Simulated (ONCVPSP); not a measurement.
## Pseudopotentials across the periodic table

Generated with ld1.x 7.5 (TM, RRKJ, ultrasoft, PAW), atompaw 4.2 or ONCVPSP 4.0.1. The cutoff is in Ry: for ld1.x and atompaw files where the sum of valence levels is converged to 10 mRy in a Bessel basis, for ONCV files where the hardest occupied wave has 1 mHa per electron of residual kinetic energy. The error is the largest all-electron minus pseudo excitation energy over each file’s own test configurations (ionisations up to +4, promotions, holes and added fractions of an electron), all of which were solved. The labels leave out finer settings (local radius, basis sizes, second energies), which also bear on the numbers. Spin-polarised tests are not counted. The rows are a selection from randomly drawn settings: files with unsolved tests, undetermined cutoffs or missed reference levels are left out.

A true bound ghost makes a file unfit for plane-wave use even where its test errors are small: the radial tests pick states by their node count and pass the ghost by.

```csv
element,potential,cutoff (Ry),largest error (meV),bound ghosts
Pd,"ONCV, BLYP, scalar-relativistic, rc 1.05/1.40/1.30 (spd), local smoothed, core correction yes, reference 4s2 4p6 4d8, qcut 7.4/8.9/8.3, projectors 3/2/2",240,+2.5,none
Dy,"ONCV, LDA (Perdew-Wang 92), scalar-relativistic, rc 1.75/2.15/3.55 (spd), local smoothed, core correction yes, reference 5s2 5p6 5d1 6s1 6p1, qcut 6/5.5/4.8, projectors 2/2/2",30,+3.3,none
Ho,"ONCV, LDA (Perdew-Wang 92), scalar-relativistic, rc 2.20/2.34/3.26 (spd), local smoothed, core correction yes, reference 5s2 5p6 5d1 6s1 6p1, qcut 6.7/5.8/5.5, projectors 2/2/3",30,-26,none
Po,"ONCV, BLYP, scalar-relativistic, rc 1.70/2.10/1.90 (spd), local smoothed, core correction yes, reference 5d10 6s2 6p4, qcut 3/3.6/7.2, projectors 2/2/2",82,-6.9,none
At,"ONCV, PBEsol, scalar-relativistic, rc 1.40/1.20/1.65 (spd), local smoothed, core correction yes, reference 5s2 5p6 5d10 6s2 6p5, qcut 8.1/10.1/9.5, projectors 3/2/3",87,-189,none
Fr,"ONCV, PBE, fully relativistic, rc 3.30/4.00/3.20 (spd), local smoothed, core correction yes, reference 6s2 6p6 7s0.75 7p0.25, qcut 3.3/3.1/3.4, projectors 2/2/2",7,-0.2,none
U,"ONCV, LDA (Perdew-Zunger), scalar-relativistic, rc 2.40/3.00/3.95/1.45 (spdf), local smoothed, core correction yes, reference 5f3 6s2 6p6 6d1, qcut 6.5/5.3/3.3/11.8, projectors 2/2/2/1",98,+29,"s, d, p"
No,"ONCV, PBE, scalar-relativistic, rc 2.16/1.58/2.06/1.20 (spdf), local smoothed, core correction yes, reference 5f14 6s2 6p6 7s1, qcut 5.8/4.3/4.9/15.7, projectors 2/1/1/1",173,+57,"s, p, d"
```

(1) Fill in the row for Mg: ONCV, LDA (Perdew-Zunger), scalar-relativistic, rc 1.10/0.60/1.00 (spd), local smoothed, core correction yes, reference 2s2 2p6 3s2, qcut 11.3/13.8/8.6, projectors 2/2/2.

Answers

(1) cutoff 1261 Ry, largest error -111 meV, bound ghosts: none.

Timing: 9 timed runs behind this needed 3.6 to 8.3 s of wall time each (median 5.1 s), on one thread (processor not recorded).
